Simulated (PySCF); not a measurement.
Removing the step error of a finite difference

System: HFMgSe (SMILES [F][Mg][SeH]), singlet, geometry from GFN2-xTB (such geometries of metal compounds can be far from the true shape). Level: CAMB3LYP/cc-pVDZ, polarisability (PySCF). Sums are taken with unrounded values, so a last digit can differ.

Second differences of the energy in a field along z gave a polarisability along z of 37.934 bohr³ at step 0.005 and 38.250 bohr³ at step 0.02 (atomic units).

Task: Extrapolate to zero step.

Result: The leading error of a symmetric difference goes as h², so A(h) = A0 + c h². Then c = (38.250 - (37.934))/(0.02² - 0.005²) = 842 (atomic units) and A0 = 37.934 - c × 0.005² = 37.913 bohr³. The analytic value from the same program and level is 37.913 bohr³: the smaller step missed it by 0.020, the extrapolation by -0.001.
